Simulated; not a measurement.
CHNSi, SMILES `[C-]#[N+][SiH]` (charge 0, multiplicity 3).

Cartesian coordinates (Å):
SMILES: [SiH][N+]#[C-]
```xyz
4

C      1.7743    -0.7802    -0.1241
N      0.7602    -0.1818    -0.1900
Si    -0.6252     0.8153    -0.3327
H     -1.9094     0.1467    -0.0001
```
Charge 0, spin multiplicity 3.

Frozen-core energies in 6-31g from the program at a geometry from PBE0-D3(BJ)/def2-TZVP; the HF reference has <S^2> = 2.02 and the T1 diagnostic is 0.021.

```json
[
 {"level": "HF", "energy (Ha)": "-381.65897", "difference from CCSDTQ (mHa)": "237.51"},
 {"level": "MP2", "energy (Ha)": "-381.87037", "difference from CCSDTQ (mHa)": "26.11"},
 {"level": "CCSD", "energy (Ha)": "-381.88584", "difference from CCSDTQ (mHa)": "10.64"},
 {"level": "CCSD(T)", "energy (Ha)": "-381.89507", "difference from CCSDTQ (mHa)": "1.41"},
 {"level": "CCSDT", "energy (Ha)": "-381.89585", "difference from CCSDTQ (mHa)": "0.63"},
 {"level": "CCSDT(Q)", "energy (Ha)": "-381.89657", "difference from CCSDTQ (mHa)": "-0.09"},
 {"level": "CCSDTQ", "energy (Ha)": "-381.89648", "difference from CCSDTQ (mHa)": "0.00"}
]
```
